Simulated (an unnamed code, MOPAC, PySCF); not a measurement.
Constitutional and geometric isomers with formula C2H4BN. All species are isolated molecules in the gas phase. One relaxed conformer stands for each flexible species; it need not be the lowest. Strings in code marks are SMILES.

Quantity: vertical ionisation energy (energy after one electron is removed minus that of the parent at the parent's geometry), in eV. The restricted reference of `[H]/B=C/N=C` is unstable towards unrestricted orbitals.

Level 1: CAM-B3LYP-D3(BJ)/def2-TZVP (PySCF)
Level 2: frozen-core MP2/cc-pVTZ // CAM-B3LYP-D3(BJ)/def2-TZVP (unnamed code)
Level 3: B3LYP/6-31G* // CAM-B3LYP-D3(BJ)/def2-TZVP (PySCF)
Level 4: minus the HOMO energy of PM3 // CAM-B3LYP-D3(BJ)/def2-TZVP (MOPAC)

```tsv
species	level 1	level 2	level 3	level 4
`[H]/B=C/N=C`	8.60	8.82	8.41	9.69
`BNC#C`	9.61	9.93	9.33	10.20
`B=NC=C`	9.05	9.35	8.83	10.20
```
